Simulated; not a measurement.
Trial structure: Ru(O)4, multiplicity 1.

```xyz
5

Ru     0.0392     0.0096     0.0030
O      1.1201     0.6451    -0.9422
O      0.7138    -0.8160     1.1893
O     -0.9818    -0.9921    -0.8712
O     -0.8913     1.1535     0.6211
```
Charge 0, spin multiplicity 1.

Level of theory: PBE0/def2-TZVP with def2 ECPs, unrestricted.

After 4 energy evaluations the energy has fallen by 59.3 kJ/mol and the intended bonds are there, in a shape that is tetrahedral. The end point (Td): minimum.

Final distances Ru1–O2 1.663 Å, Ru1–O3 1.663 Å, Ru1–O4 1.663 Å, Ru1–O5 1.663 Å; angles at Ru1 109, 109, 109, 109, 109, 109°.

No other multiplicity that converged ends lower. At the end point <S²> = 0.00. Spin–orbit coupling is left out, which matters for heavy atoms. Bonds are judged by distance (1.2 times the sum of covalent radii, 1.32 for bridging hydrogen, 1.5 where pieces are held stiffly; atoms across a flat four-ring of two O, N, S or halogen bridges, and doubly bridged s-block atoms, are not joined).
